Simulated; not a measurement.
Reaction (cleavage of the Si–B bond): `C[SiH2]B1N[SiH2]1` + `BO` → `BO[SiH2]C` + `B1N[SiH2]1`

Computed with an electronic-structure code on PBE0-D4/def2-TZVP structures; ΔE is electronic, products minus reactants. CCSD(T)/CBS is the MP2 limit (def2-TZVPP, def2-QZVPP) plus CCSD(T) − MP2 in def2-TZVPP, frozen cores. This one scheme is used for every species. Functionals use def2-TZVPP. B3LYP here is the variant with VWN-RPA as its local correlation; programs differ in this. Each species was taken in one conformer, which may not be the lowest.

```csv
level,ΔE (kcal/mol)
PBE-D4,-17.1
PBE,-17.5
B3LYP,-23.0
MP2/def2-TZVPP,-22.9
SCS-MP2/def2-TZVPP,-23.9
CCSD(T)/def2-TZVPP,-21.7
MP2/def2-QZVPP,-23.4
SCS-MP2/def2-QZVPP,-24.4
```

**Question.** What does CCSD(T)/CBS give? (Estimate.)

**Answer.** The calculation gave: -22.3 kcal/mol. The listed levels differ from it by 5.2, 4.8, -0.7, -0.6, -1.6, 0.6, -1.1, -2.1 kcal/mol.

Largest T1 diagnostic among the species: 0.014.

In def2-TZVPP, CCSD(T) changes the Hartree–Fock value by +6.9 kcal/mol (the triples alone add +1.1 kcal/mol) and MP2 changes it by +5.7 kcal/mol. From PBE to PBE0 (25 % exact exchange), in def2-TZVPP and without D4, ΔE moves by −1.9 kcal/mol.

CCSD(T)/CBS has its own doubt, a few kJ/mol and more with outer-core shells, so smaller differences from it don't rank the levels.

Wall times of runs on species here (5 to 13 atoms): PBE-D4/def2-TZVPP single point (4 runs), 0.75 to 3.2 s each; CCSD(T)/def2-TZVPP single point (4 runs), 2.5 s to 3.6 min each. They ran on 2 to 4 threads of AMD EPYC 9R45 or Arm Neoverse V1 (where recorded). Some hosts were shared with other jobs. The program was a development build.
